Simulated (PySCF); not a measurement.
All of these have the formula C5H7NO2Si. Theory: PySCF 2.14.0, density-fitted response routines, TDDFT wB97X-D/def2-SVPD, vertical, gas phase, core orbitals frozen in the response. Geometries: GFN2-xTB; one conformer of each isolated species. Triplets are in the Tamm–Dancoff approximation.

**Question.** Rank by computed lowest singlet excitation energy, highest first.
A. `C=NC1=CCOC(=O)[SiH2]1`
B. `CO[C@@H](C#N)[SiH2]C=C=O`
C. `C=Cc1nocc1O[SiH3]`
D. `C[C@@H]1[SiH2]Oc2conc21`

**Answer.** D (5.85 eV), C (5.37 eV), A (4.46 eV), B (4.21 eV).

```tsv
SMILES	S1 (eV)	first f ≥ 0.01 (nm)	T1 (eV)	gap (eV)	LUMO (eV)	S1 mainly
C[C@@H]1[SiH2]Oc2conc21	5.85	212	4.13	10.07	1.26	H→L (87%)
C=Cc1nocc1O[SiH3]	5.37	231	3.45	9.38	0.48	H→L (93%)
C=NC1=CCOC(=O)[SiH2]1	4.46	278	3.55	9.41	0.54	H→L (50%)
CO[C@@H](C#N)[SiH2]C=C=O	4.21	187	3.93	9.90	0.55	H→L (96%)
```

H and L stand for HOMO and LUMO.

Mean S1 by what the SMILES shows (count): an aromatic ring 5.61 eV (2); a double or triple bond but no aromatic ring 4.34 eV (2).

- `C[C@@H]1[SiH2]Oc2conc21`: Löwdin shares by element: HOMO carbon 47% or more, oxygen 33% (atoms not listed hold the other 20%); LUMO carbon 29% or more, nitrogen 21%, oxygen 12% or more (atoms not listed hold the other 38%).
- `C=Cc1nocc1O[SiH3]`: Löwdin shares by element: HOMO carbon 31% or more, oxygen 30% (atoms not listed hold the other 39%); LUMO carbon 51% or more, nitrogen 20% (atoms not listed hold the other 29%).
- `C=NC1=CCOC(=O)[SiH2]1`: Löwdin shares by element: HOMO carbon 48% or more, nitrogen 28% (atoms not listed hold the other 25%); LUMO carbon 53% or more, nitrogen 19% (atoms not listed hold the other 29%).
- `CO[C@@H](C#N)[SiH2]C=C=O`: Löwdin shares by element: HOMO carbon 62% or more, oxygen 21% or more, silicon 6%; LUMO carbon 48% or more, oxygen 26% or more, silicon 10% (atoms not listed hold the other 16%).

Timing: 4 timed runs behind this (TDDFT wB97X-D/def2-SVPD; inputs of 16 atoms) took 70 s to 2.1 min of wall time each, on one thread of Arm Neoverse N1 or Arm Neoverse V2. The hosts were shared with other jobs, which can slow a run.
